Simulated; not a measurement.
**Ligand exchange: CH9NSi2 + KNH2 → Si2N2H8 + CH3K**

Species: CH9NSi2 `CN([SiH3])[SiH3]`, singlet; KNH2 `[NH2][K]`, singlet; Si2N2H8 `NN([SiH3])[SiH3]`, singlet; CH3K `[CH3][K]`, singlet. The partners trade CH3 for NH2: N–CH3 and K–NH2 bonds give way to N–NH2 and K–CH3.

Shapes, held fixed at every level: PBE0-D4/def2-TZVP. Flexible molecules stand in one conformer, not always the lowest. Programs: an electronic-structure code. The zero-point and thermal change to 298 K, harmonic and unscaled (PBE0-D4/def2-TZVP), is -2.8 kJ/mol.

```
                level                   kind  ΔH(298 K) (kJ/mol)  less CCSD(T)/def2-TZVPP
          HF/def2-SVP           Hartree–Fock              +155.3                     -9.7
  B3LYP-D4/def2-TZVPP          global hybrid              +157.5                     -7.5
r2SCAN0-D4/def2-TZVPP          global hybrid              +169.8                     +4.8
         MP2/def2-SVP    perturbation theory              +155.9                     -9.1
     CCSD(T)/def2-SVP  coupled cluster or CI              +146.9                    -18.1
        CCSD/def2-SVP  coupled cluster or CI              +149.2                    -15.8
      CCSD/def2-TZVPP  coupled cluster or CI              +167.2                     +2.2
   CCSD(T)/def2-TZVPP  coupled cluster or CI              +165.0                      0.0
```

The highest level, CCSD(T)/def2-TZVPP, gives ΔH(298 K) = +165.0 kJ/mol; the levels span +146.9 to +169.8. The column of differences is taken from that level and isn't an error. No measured value is set beside it here. Outer-core shells of K are correlated in most correlated rows, in sets that cover them unevenly.

Timing: 20 timed runs behind this (inputs of 4 to 13 atoms) took 0.5 s to 2.6 min of wall time each (median 3.1 s), on 2 to 4 threads of Intel Xeon Platinum 8488C or Intel Xeon Platinum 8581C (where recorded). Of these: CCSD(T)/def2-SVP single point (4 runs), 0.5 to 3.5 s each; PBE0-D4/def2-TZVP vibrational analysis (4 runs), 14 s to 2.6 min each. The times give a sense of scale, and aren't a controlled comparison. Some hosts were shared, and the program was a development build.
